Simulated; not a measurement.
All-electron atom: Zr in [Kr] 4d2 5s2 (the NIST ground configuration).

All-electron calculation, Dirac Kohn-Sham, PBEsol, spin-unpolarised, spherical densities, finite nucleus; open shells fill j = l - 1/2 first; Fermi nuclear charge, rms radius 4.2694 fm. Program: a radial shooting solver on a logarithmic mesh with Libxc functionals.

Energy parts (eV):
total: -97875.855
kinetic: 101136.376
electron-nucleus: -236268.270
Hartree: 40303.761
exchange-correlation: -3047.722

Orbitals (lengths in bohr, moments of r in powers of bohr; <r^-3> diverges for s and p1/2):
1s1/2: occ. 2; eigenvalue (eV) -17804.94; <r^2> 0.001854; <r> 0.03708; <r^4> 8.886e-06; small-component weight 2.12e-02
2s1/2: occ. 2; eigenvalue (eV) -2466.677; <r^2> 0.03114; <r> 0.1624; <r^4> 0.001675; small-component weight 4.30e-03
2p1/2: occ. 2; eigenvalue (eV) -2258.462; <r^2> 0.02362; <r> 0.1387; <r^4> 0.001122; small-component weight 4.31e-03
2p3/2: occ. 4; eigenvalue (eV) -2172.693; <r^2> 0.02500; <r> 0.1431; <r^-3> 2033; <r^4> 0.001243; small-component weight 4.18e-03
3s1/2: occ. 2; eigenvalue (eV) -403.9242; <r^2> 0.2413; <r> 0.4586; <r^4> 0.09085; small-component weight 1.12e-03
3p1/2: occ. 2; eigenvalue (eV) -326.4255; <r^2> 0.2418; <r> 0.4552; <r^4> 0.09638; small-component weight 1.06e-03
3p3/2: occ. 4; eigenvalue (eV) -312.7633; <r^2> 0.2528; <r> 0.4657; <r^-3> 327.7; <r^4> 0.1052; small-component weight 1.03e-03
3d3/2: occ. 4; eigenvalue (eV) -175.9959; <r^2> 0.2458; <r> 0.4506; <r^-3> 46.45; <r^4> 0.1199; small-component weight 9.16e-04
3d5/2: occ. 6; eigenvalue (eV) -173.4992; <r^2> 0.2495; <r> 0.4542; <r^-3> 44.48; <r^4> 0.1234; small-component weight 9.06e-04
4s1/2: occ. 2; eigenvalue (eV) -54.3640; <r^2> 1.670; <r> 1.213; <r^4> 4.264; small-component weight 2.36e-04
4p1/2: occ. 2; eigenvalue (eV) -33.5716; <r^2> 2.089; <r> 1.348; <r^4> 7.048; small-component weight 1.93e-04
4p3/2: occ. 4; eigenvalue (eV) -31.7899; <r^2> 2.188; <r> 1.380; <r^-3> 42.82; <r^4> 7.750; small-component weight 1.85e-04
4d3/2: occ. 2; eigenvalue (eV) -3.6538; <r^2> 6.552; <r> 2.286; <r^-3> 2.485; <r^4> 98.08; small-component weight 7.77e-05
4d5/2: occ. 0; eigenvalue (eV) -3.5253; <r^2> 6.727; <r> 2.315; <r^-3> 2.351; <r^4> 103.7; small-component weight 7.61e-05
5s1/2: occ. 2; eigenvalue (eV) -4.4508; <r^2> 15.75; <r> 3.714; <r^4> 398.2; small-component weight 2.77e-05

The highest occupied level is 4d3/2 at -3.654 eV. For comparison, the ionisation energy in NIST's Atomic Spectra Database is 6.634 eV (measured). In exact Kohn-Sham theory the highest level is minus the ionisation energy, but local and semilocal functionals leave it too shallow, through self-interaction and a potential that decays too fast; potentials with the right tail come closer. The electron density at the nucleus is 7.463e+04 e/bohr^3. Summed over all electrons, <r^2> = 65.54 bohr^2, which gives a Langevin (diamagnetic) susceptibility term of -51.9 x 10^-6 cm^3/mol.

Beside tabulated values, note that spin-unpolarised runs miss the spin-polarisation part of the exchange energy of open shells.

Run time: the run behind this needed 0.1 s on one thread (processor not recorded).
